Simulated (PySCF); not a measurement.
A geometry optimisation, step by step.

Species: 2-iodopyridine, C₅H₄IN.
Numbering: `[I:1][c:2]1[cH:3][cH:4][cH:5][cH:6][n:7]1` (hydrogens: H8 on C3; H9 on C4; H10 on C5; H11 on C6)

Computed by this run: PBE0-D3(BJ)/def2-SVP geometry optimisation, gas phase, def2 core potentials past Kr in PySCF 2.14.0; density fitting, grid level 1; the optimiser is geomeTRIC in internal coordinates, started from a GFN2-xTB structure with every atom displaced at random (about 0.01 Å). The frame can shift and turn from step to step; on so coarse a grid that alone can change the energy by a few meV, and forces under 0.02 eV/Å are noise.

Step 0: E = -14828.3286 eV, largest atomic force 3.263 eV/Å
```
atom  x, y, z in Å  |  force x, y, z in eV/Å
I1      3.135   -1.517   -0.068   -0.216   0.309   0.000
C2      1.168   -0.658   -0.031    0.621  -0.780  -0.059
C3      0.991    0.720   -0.038    3.234   0.432  -0.036
C4     -0.254    1.204   -0.003   -3.249   0.224   0.073
C5     -1.346    0.295    0.019    0.822   0.741   0.098
C6     -1.054   -1.048    0.024   -0.013  -0.471  -0.011
N7      0.198   -1.517   -0.002   -0.272  -0.323   0.015
H8      1.877    1.391   -0.057   -0.522  -0.394   0.010
H9     -0.473    2.272    0.021    0.166   0.140  -0.047
H10    -2.369    0.640    0.064   -0.377   0.164  -0.031
H11    -1.835   -1.808    0.056   -0.194  -0.043  -0.011
```

Step 1: E = -14828.4389 eV, largest atomic force 0.746 eV/Å
```
atom  x, y, z in Å  |  force x, y, z in eV/Å
I1      2.880   -1.398   -0.367   -0.060  -0.016   0.004
C2      0.909   -0.615   -0.234    0.077   0.018   0.009
C3      0.747    0.771   -0.299   -0.711   0.069  -0.213
C4     -0.568    1.259   -0.229    0.693  -0.197   0.157
C5     -1.615    0.362   -0.057   -0.200  -0.130  -0.087
C6     -1.317   -1.001   -0.013   -0.026   0.105   0.032
N7     -0.076   -1.473   -0.103    0.061  -0.018   0.025
H8      1.588    1.439   -0.460    0.150   0.066   0.084
H9     -0.741    2.333   -0.288   -0.082   0.120  -0.016
H10    -2.652    0.701    0.019    0.080  -0.011  -0.007
H11    -2.116   -1.743    0.096    0.017  -0.006   0.013
```

Step 2: E = -14828.4479 eV, largest atomic force 0.220 eV/Å
```
atom  x, y, z in Å  |  force x, y, z in eV/Å
I1      2.870   -1.415   -0.368    0.001   0.031  -0.016
C2      0.911   -0.613   -0.246   -0.037  -0.042   0.031
C3      0.738    0.771   -0.317   -0.078   0.175  -0.042
C4     -0.565    1.261   -0.222    0.211  -0.059  -0.017
C5     -1.617    0.361   -0.066   -0.006  -0.076   0.007
C6     -1.313   -0.998   -0.011   -0.091   0.035  -0.007
N7     -0.071   -1.471   -0.098    0.003  -0.029   0.003
H8      1.587    1.442   -0.451    0.010  -0.021   0.030
H9     -0.744    2.338   -0.272   -0.020  -0.013  -0.003
H10    -2.652    0.700    0.009    0.007   0.004   0.006
H11    -2.108   -1.742    0.107   -0.001  -0.005   0.007
```

Step 3: E = -14828.4473 eV, largest atomic force 0.159 eV/Å
```
atom  x, y, z in Å  |  force x, y, z in eV/Å
I1      2.865   -1.399   -0.380    0.051  -0.052  -0.008
C2      0.903   -0.613   -0.246    0.025  -0.103   0.000
C3      0.744    0.774   -0.322   -0.053  -0.025   0.063
C4     -0.556    1.255   -0.223   -0.073   0.132  -0.051
C5     -1.613    0.358   -0.070   -0.042  -0.020   0.036
C6     -1.323   -1.003   -0.009    0.058   0.123  -0.020
N7     -0.079   -1.472   -0.095    0.104  -0.007  -0.016
H8      1.600    1.441   -0.441   -0.045  -0.045  -0.006
H9     -0.741    2.332   -0.271   -0.014  -0.031   0.004
H10    -2.644    0.705    0.006   -0.022   0.027   0.002
H11    -2.119   -1.744    0.116    0.011   0.002  -0.004
```

Step 4: E = -14828.4494 eV, largest atomic force 0.055 eV/Å
```
atom  x, y, z in Å  |  force x, y, z in eV/Å
I1      2.869   -1.407   -0.384   -0.009  -0.003  -0.001
C2      0.906   -0.616   -0.245   -0.006  -0.031  -0.008
C3      0.740    0.770   -0.317    0.005   0.013   0.018
C4     -0.559    1.259   -0.224   -0.014   0.019  -0.009
C5     -1.615    0.361   -0.068    0.022  -0.021   0.007
C6     -1.318   -0.998   -0.010   -0.044   0.007   0.007
N7     -0.076   -1.473   -0.096    0.047   0.026  -0.008
H8      1.595    1.436   -0.438    0.001  -0.005  -0.005
H9     -0.743    2.335   -0.274    0.001  -0.005   0.001
H10    -2.648    0.706    0.008   -0.002   0.002  -0.001
H11    -2.114   -1.740    0.115   -0.001  -0.002  -0.002
```

Step 5: E = -14828.4494 eV, largest atomic force 0.040 eV/Å
```
atom  x, y, z in Å  |  force x, y, z in eV/Å
I1      2.867   -1.412   -0.388    0.002   0.005  -0.003
C2      0.906   -0.616   -0.246   -0.024  -0.015   0.005
C3      0.740    0.771   -0.316    0.010   0.022  -0.004
C4     -0.559    1.260   -0.224    0.020  -0.035   0.003
C5     -1.613    0.362   -0.067   -0.039   0.002   0.004
C6     -1.319   -0.998   -0.009    0.018   0.027  -0.006
N7     -0.076   -1.472   -0.098    0.007  -0.010  -0.001
H8      1.595    1.436   -0.439    0.006   0.000  -0.001
H9     -0.743    2.337   -0.274   -0.001  -0.002   0.002
H10    -2.646    0.707    0.010   -0.002   0.003   0.001
H11    -2.115   -1.740    0.115    0.004   0.002   0.001
```

Step 6: E = -14828.4495 eV, largest atomic force under 0.02 eV/Å
```
atom  x, y, z in Å  |  force x, y, z in eV/Å
I1      2.867   -1.412   -0.388    0.004   0.001  -0.003
C2      0.906   -0.616   -0.246   -0.009  -0.007   0.003
C3      0.741    0.771   -0.316   -0.007   0.004  -0.002
C4     -0.559    1.259   -0.223    0.011   0.000   0.002
C5     -1.615    0.362   -0.066   -0.004  -0.005   0.001
C6     -1.319   -0.997   -0.009    0.002   0.006  -0.003
N7     -0.076   -1.472   -0.098   -0.002  -0.004  -0.001
H8      1.596    1.436   -0.439    0.001   0.000  -0.001
H9     -0.743    2.335   -0.274    0.000   0.003   0.002
H10    -2.647    0.708    0.010    0.002   0.002   0.001
H11    -2.115   -1.739    0.115    0.002  -0.001   0.001
```

Question: Summarise the path.

Answer: The energy falls by 11.67 kJ/mol from step 0 to step 6; nine tenths of that is first reached at step 1. It rises by more than 0.2 meV at step 3. The largest force goes from 3.263 to under 0.02 eV/Å. Among the bonds C3–C4 changes most, from 1.337 to 1.391 Å; the atoms move by 0.025 Å rms after alignment.

Question: Follow the three bonds and two angles with the largest change from start to end.

Answer: 
```tsv
step	E above end (kJ/mol)	largest force (eV/Å)	C3–C4 (Å)	I1–C2 (Å)	C4–C5 (Å)	C3–C4–H9 (°)	C5–C4–H9 (°)
0	11.67	3.263	1.337	2.147	1.421	122.8	118.2
1	1.02	0.746	1.405	2.125	1.390	119.3	121.6
2	0.15	0.220	1.395	2.121	1.393	119.7	121.2
3	0.21	0.159	1.390	2.118	1.395	119.8	120.6
4	0.01	0.055	1.391	2.121	1.395	120.0	120.7
5	0.01	0.040	1.391	2.121	1.395	120.1	120.8
6	0.00	under 0.02	1.391	2.121	1.395	120.0	120.7
```

What follows is the cost of the whole optimisation. The run took 61 s on an Arm Neoverse V1 with one thread, shared host with 32 logical CPUs at a one-minute load of 14, and the process peaked at 0.51 GiB of memory.
